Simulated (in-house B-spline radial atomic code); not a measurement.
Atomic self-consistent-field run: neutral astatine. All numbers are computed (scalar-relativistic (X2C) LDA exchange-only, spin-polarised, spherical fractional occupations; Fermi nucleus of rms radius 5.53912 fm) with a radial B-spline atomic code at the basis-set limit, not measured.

Command:
```bash
python run_scf.py task.json out
```
Settings (nuclear radius in fm, mass in u):
```
Z                85
configuration    [Xe] 4f14 5d10 6s2 6p5
hamiltonian      x2c
method           lda,
spin_polarised   True
nucleus          fermi
rms_radius       5.53912
atomic_mass      209.98715
speed_of_light   137.035999084
```

Output (hartree, bohr):
```
 radial grid: 76 intervals, B-splines of order 8, outer radius 50 bohr

 iter        energy (Eh)    residual
    1      -22850.341635    9.95e-01
    2      -22850.712829    1.92e-01
    3      -22851.442095    2.76e-02
    4      -22851.456960    1.39e-02
    5      -22851.457144    3.14e-03
    6      -22851.457285    2.66e-03
    7      -22851.457441    1.32e-04
    8      -22851.457442    5.07e-05
    9      -22851.457442    4.11e-06
   10      -22851.457442    2.39e-07

 total energy                    -22851.45744
 kinetic                           26973.5706
 electron-nucleus                 -58187.0437
 Hartree                            8760.5716
 exchange-correlation               -398.5560

 orbital      occ     eigenvalue          <r>       <r^2>       <1/r>       r_max
 1s up      1.000     -3505.9923    0.0144099   0.0002961     121.054    0.008277
 1s down    1.000     -3505.9916    0.0144099   0.0002961     121.054    0.008277
 2s up      1.000      -635.4463    0.0634207  0.00483287     28.6634     0.05418
 2s down    1.000      -635.4460    0.0634207  0.00483287     28.6633     0.05418
 2p up      3.000      -544.0871    0.0581123  0.00415057      22.299      0.0448
 2p down    3.000      -544.0866    0.0581124  0.00415057      22.299      0.0448
 3s up      1.000      -155.0089     0.165456   0.0314705     10.2188      0.1536
 3s down    1.000      -155.0085     0.165456   0.0314705     10.2188      0.1536
 3p up      3.000      -128.9337     0.167548   0.0326765     8.55372      0.1538
 3p down    3.000      -128.9333     0.167548   0.0326765     8.55371      0.1538
 3d up      5.000      -102.0075     0.152794   0.0273203     7.84379      0.1255
 3d down    5.000      -102.0071     0.152794   0.0273202     7.84379      0.1255
 4s up      1.000       -36.4254     0.363601     0.14941     4.28228      0.3443
 4s down    1.000       -36.4248     0.363599    0.149408     4.28229      0.3443
 4p up      3.000       -27.8231     0.387546     0.17082     3.66999      0.3632
 4p down    3.000       -27.8224     0.387543    0.170816     3.67002      0.3632
 4d up      5.000       -17.8285     0.406868    0.190979     3.26227      0.3691
 4d down    5.000       -17.8277      0.40686    0.190972     3.26232      0.3691
 5s up      1.000        -6.7671     0.789487    0.698025     1.80057       0.737
 5s down    1.000        -6.7653     0.789435    0.697896     1.80062       0.737
 5p up      3.000        -4.2599     0.893324     0.89864     1.51555      0.8179
 5p down    3.000        -4.2577     0.893016    0.897883     1.51592      0.8179
 4f up      7.000        -7.0785     0.418241    0.207678     2.88071      0.3273
 4f down    7.000        -7.0776     0.418225    0.207659     2.88079      0.3273
 5d up      5.000        -1.4025      1.12795     1.46299     1.16834      0.9678
 5d down    5.000        -1.3971      1.12512     1.45461     1.17082      0.9674
 6s up      1.000        -0.6807      1.96193     4.34332    0.667357       1.718
 6s down    1.000        -0.6586      1.95542     4.31785    0.670721       1.711
 6p up      3.000        -0.2230      2.64917     8.09352    0.483693       2.172
 6p down    2.000        -0.1983      2.67246     8.27888    0.481468       2.167
```

Cost of the run: 0.29 s on 1 thread of Intel(R) Xeon(R) 6975P-C, on a shared host.

One-electron X2C: radii and densities carry no picture-change correction, so inner-shell <1/r> comes out high (for 1s by about 2 % at Z = 33, 5 % at 54, 10 % at 75, 30 % at 118) and <r> low.
